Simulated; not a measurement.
```yaml
crystal:
  periodic: [false, false, false]
  atoms:
    - {symbol: C, position_ang: [0.337288, -2.069318, -0.072872]}
    - {symbol: N, position_ang: [-0.096074, -1.239246, 1.034886]}
    - {symbol: Hf, position_ang: [0.300132, 0.696087, 1.404879]}
    - {symbol: Cl, position_ang: [-1.416672, 1.468735, 2.841210]}
    - {symbol: Cl, position_ang: [2.489973, 1.048450, 2.233699]}
    - {symbol: N, position_ang: [0.239290, 1.540152, -0.417899]}
    - {symbol: C, position_ang: [-0.679376, 1.287101, -1.511525]}
    - {symbol: H, position_ang: [-0.509848, -2.518005, -0.604182]}
    - {symbol: H, position_ang: [0.892299, -1.465876, -0.795173]}
    - {symbol: H, position_ang: [1.000427, -2.878481, 0.252549]}
    - {symbol: H, position_ang: [-0.645522, -1.769785, 1.701006]}
    - {symbol: H, position_ang: [0.896771, 2.275608, -0.649589]}
    - {symbol: H, position_ang: [-1.305799, 2.157833, -1.734561]}
    - {symbol: H, position_ang: [-0.153586, 1.003064, -2.430246]}
    - {symbol: H, position_ang: [-1.349312, 0.463691, -1.252184]}
basis:
  gaussian: {orbitals: def2-SVPD, final_grid: {core_spheres: 1, valence_spheres: 1, degree: 3}}
hamiltonian: {xc: {name: PBE}}
output: {forces: true}
```

```sh
$ dft run in.yaml --threads 2 --pin off --events-out ev --progress --plain --max-ram 22528MiB --backend cpu
```

It prints (some lines left out):

```
Functional definition: PBE
2072 factors; their error is unknown
mean field evaluation 1: about -31495.7195 eV, gradient 9.4e1 eV
mean field evaluation 2: about -31330.1064 eV, gradient 2.5e2 eV
mean field evaluation 4: about -31514.1322 eV, gradient 2.3e1 eV
mean field evaluation 8: about -31515.6607 eV, gradient 2.6e-1 eV
mean field evaluation 32: about -31649.0766 eV, gradient 2.0e-5 eV
a density is far from that of the atoms, so the factors are made again for it
2697 factors; integrals over basis functions are off by at most 4.1e-4 eV
mean field -31649.06427240 eV, -1163.0816595043 hartree, gradient 1.0e-5 eV, S^2 0.000000; 0 other end points of the search recorded, 0 dependent functions left out
reference -31649.06433551 eV, -1163.0816618237 hartree; 40, 40 occupied and 193, 193 virtual orbitals, 2697 factors
Total energy: -31649.06433551 eV, -1163.0816618237 hartree
Atom 0 at     0.337288    -2.069318    -0.072872 Å, force  -239.560319   -34.749286    35.280786 eV/Å
Atom 1 at    -0.096074    -1.239246     1.034886 Å, force   -20.456189   -18.351209    31.694431 eV/Å
Atom 2 at     0.300132     0.696087     1.404879 Å, force     6.067125    16.521183    26.217101 eV/Å
Atom 3 at    -1.416672     1.468735     2.841210 Å, force   -13.092363    22.587716   -22.201132 eV/Å
Atom 4 at     2.489973     1.048450     2.233699 Å, force    10.389849   -32.570700     0.222588 eV/Å
Atom 5 at     0.239290     1.540152    -0.417899 Å, force    27.688272    26.165061     0.235102 eV/Å
Atom 6 at    -0.679376     1.287101    -1.511525 Å, force   212.397600    -2.378111   -85.891388 eV/Å
Atom 7 at    -0.509848    -2.518005    -0.604182 Å, force     3.448018    11.990224    -2.872336 eV/Å
Atom 8 at     0.892299    -1.465876    -0.795173 Å, force    -1.070012    -0.430611     1.815820 eV/Å
Atom 9 at     1.000427    -2.878481     0.252549 Å, force   161.538673    67.873724   -49.734203 eV/Å
Atom 10 at    -0.645522    -1.769785     1.701006 Å, force    12.048948     8.607300   -18.396911 eV/Å
Atom 11 at     0.896771     2.275608    -0.649589 Å, force   -17.266484   -15.487950     2.490776 eV/Å
Atom 12 at    -1.305799     2.157833    -1.734561 Å, force  -141.665262   -48.056366    72.792762 eV/Å
Atom 13 at    -0.153586     1.003064    -2.430246 Å, force    -2.175982    -3.029887     8.442967 eV/Å
Atom 14 at    -1.349312     0.463691    -1.252184 Å, force     1.708126     1.308912    -0.096365 eV/Å
Dipole moment:     0.204460     0.853255     0.985126 e Å
```

(1) Something in this input is off. What?

Results:

(1) The integration grid is far too coarse. The run converged. The result belongs to that input, not to the molecule as meant.
